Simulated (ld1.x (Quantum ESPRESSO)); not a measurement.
Building the PAW potential for C (Z = 6) (LDA (PZ), scalar-relativistic).

Input for ld1.x (Quantum ESPRESSO) 7.5:

```
&input
   title='C', zed=6., rel=1, dft='PZ', iswitch=3,
   config='[He] 2s1.5 2p2.5 3d-2',
   nld=3, rlderiv=1.80, eminld=-3.0, emaxld=5.0, deld=0.02
 /
 &inputp
   pseudotype=3, lpaw=.true., tm=.true., lloc=-1, rcloc=1.05,
   nlcc=.true., new_core_ps=.true.,
   which_augfun='PSQ', rmatch_augfun=1.05,
   file_pseudopw='C.UPF', file_wfcaegen='ae.wfc', file_wfcncgen='nc.wfc', file_beta='beta', file_chi='chi', file_wfcusgen='us.wfc'
 /
6
2S  1  0   1.50   0.00  1.15  1.35  0.0
2S  1  0   0.00   3.70  1.15  1.35  0.0
2P  2  1   2.50   0.00  1.20  1.65  0.0
2P  2  1   0.00  -0.05  1.20  1.65  0.0
3D  3  2  -2.00   0.45  1.40  1.60  0.0
3D  3  2  -2.00   2.65  1.40  1.60  0.0
 &test
   configts(1)='2s1.5 2p2.5'
 /
```

Command:

```bash
ld1.x < C.in > C.out
```

Resulting log (shortened: banner, matrices, multipoles, cross overlaps and the repeated all-electron block are left out):

```
Program LD1 v.7.5
     --------------------------- All-electron run ----------------------------

     C
     scalar relativistic calculation

     atomic number is  6.00
     dft =PZ   lsd =0 sic =0 latt =0  beta=0.20 tr2=1.0E-14
     Exchange-correlation= PZ
                           (   1   1   0   0   0   0   0)
     mesh =1073 r(mesh) = 100.30751 a.u. xmin = -7.00 dx = 0.01250
     1 Ry =  13.60569312 eV, c = 137.03599908

     n l     nl                  e(Ry)          e(Ha)          e(eV)
     1 0     1S 1( 2.00)       -19.9361        -9.9681      -271.2445
     2 0     2S 1( 1.50)        -1.0195        -0.5097       -13.8706
     2 1     2P 1( 2.50)        -0.4137        -0.2069        -5.6290

     final scf error:  6.4E-15 reached in  24 iterations

     Etot =     -74.578304 Ry,     -37.289152 Ha,   -1014.689521 eV

     Ekin =      74.166560 Ry,      37.083280 Ha,    1009.087458 eV
     Encl =    -174.456043 Ry,     -87.228022 Ha,   -2373.595385 eV
     Eh   =      35.122729 Ry,      17.561365 Ha,     477.869073 eV
     Exc  =      -9.411550 Ry,      -4.705775 Ha,    -128.050667 eV

     normalization and overlap integrals

     s(1S/1S) =  1.000000  <r> =   0.2726  <r2> =    0.1007  r(max) =   0.1752
     s(2S/2S) =  1.000000  <r> =   1.5794  <r2> =    3.0246  r(max) =   1.2162
     s(2P/2P) =  1.000000  <r> =   1.7833  <r2> =    4.1675  r(max) =   1.1862

     ------------------------ End of All-electron run ------------------------

     --------------------- Generating PAW atomic setup --------------------

      Generating local potential from pseudized AE potential:
      Matching radius rcloc =   1.0500

      Local pseudo, rcloc= 1.060 Estimated cut-off energy=    21.19 Ry

      Computing core charge for nlcc:

       r > 0.51 : true rho core
      Core charge pseudized with two Bessel functions
      Integrated core pseudo-charge :   1.19
      Wfc-us  2S rcutus= 1.361  Estimated cut-off energy=    24.57 Ry
      Wfc-us  2S rcutus= 1.361  Estimated cut-off energy=    41.21 Ry
      Wfc-us  2P rcutus= 1.662  Estimated cut-off energy=    27.83 Ry
      Wfc-us  2P rcutus= 1.662  Estimated cut-off energy=    29.14 Ry
      Wfc-us  3D rcutus= 1.581  Estimated cut-off energy=    41.04 Ry
      Wfc-us  3D rcutus= 1.581  Estimated cut-off energy=    43.49 Ry

     Required augmentation: PSQ   radius:    1.050000

     Q pseudized with Bessel functions
     Expected ecutrho=     317.5079 due to l1=  2   l2=  2

     Estimated PAW energy =  -16.775557 Ryd

     ------------------- End of pseudopotential generation -------------------

     Computing logarithmic derivative in   1.80310
     Computing logarithmic derivative in   1.80310
     Computing the partial wave expansion
     R is outside the sphere for l=    0 j= 0.00
     R is outside the sphere for l=    0 j= 0.00
     R is outside the sphere for l=    1 j= 0.00
     R is outside the sphere for l=    1 j= 0.00
     R is outside the sphere for l=    2 j= 0.00
     R is outside the sphere for l=    2 j= 0.00

     ---------------------- Testing the pseudopotential ----------------------

     C
     scalar relativistic calculation

     atomic number is  6.00   valence charge is  4.00
     dft = SLA  PZ   NOGX NOGC   lsd =0 sic =0 latt =0  beta=0.20 tr2=1.0E-14
     mesh =1073 r(mesh) = 100.30751 xmin = -7.00 dx = 0.01250

     n l     nl             e AE (Ry)        e PS (Ry)    De AE-PS (Ry)
     1 0     2S   1( 1.50)       -1.01947       -1.01948        0.00001
     2 1     2P   1( 2.50)       -0.41372       -0.41372        0.00000

     eps = 6.8E-15  iter =  3

     Etot =     -74.578304 Ry,     -37.289152 Ha,   -1014.689521 eV
     Etotps =   -16.775571 Ry,      -8.387785 Ha,    -228.243265 eV

     Ekin =      11.181877 Ry,       5.590939 Ha,     152.137190 eV
     Encl =     -27.217110 Ry,     -13.608555 Ha,    -370.307648 eV
     Ehrt =       8.671211 Ry,       4.335606 Ha,     117.977841 eV
     Ecxc =      -9.411549 Ry,      -4.705775 Ha,    -128.050648 eV
     (Ecc =      -2.431848 Ry,      -1.215924 Ha,     -33.086982 eV)

     ---------------------- End of pseudopotential test ----------------------
```

The ghost test of this file was not conclusive. Its overlap operator is not positive definite in a basis up to 400 Ry (lowest eigenvalue d -0.43), so the file is unfit for use: the generalised eigenproblem breaks down once the basis is large enough, and its test numbers describe a broken file.

Generation and configuration tests took about 1.4 s on one core of a shared server CPU.
